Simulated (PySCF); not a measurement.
Al2(mu-Br)2(Me)4 (C4H12Al2Br2), SMILES [CH3][Al]([CH3])[Br].[CH3][Al]([CH3])[Br] (of the two monomers; the molecule is their bridged dimer), neutral, multiplicity 1.

Geometry optimised at PBE-D3(BJ)/def2-SVP. The isomer is the one that the SMILES or the coordinates give; other isomers of the formula were not compared.

Method: IEF-PCM-ωB97X/def2-SVP (PySCF).

The values are the electrostatic part of the solvation free energy, E(continuum) − E(gas) at the gas-phase geometry, in a cavity of scaled van der Waals radii (PySCF's table); cavitation and dispersion terms are not included. A continuum can't describe solvent molecules that bind to the metal. In vacuum the orbital gap is 12.15 eV. The dipole moment in vacuum is 0.01 D.

```json
[
 {"solvent": "water", "ε": "78.36", "ΔG(elec) (kcal/mol)": "-2.9", "dipole (D)": "0.02", "gap (eV)": "12.28"},
 {"solvent": "methanol", "ε": "32.61", "ΔG(elec) (kcal/mol)": "-2.8", "dipole (D)": "0.02", "gap (eV)": "12.27"},
 {"solvent": "chloroform", "ε": "4.71", "ΔG(elec) (kcal/mol)": "-2.0", "dipole (D)": "0.01", "gap (eV)": "12.23"}
]
```
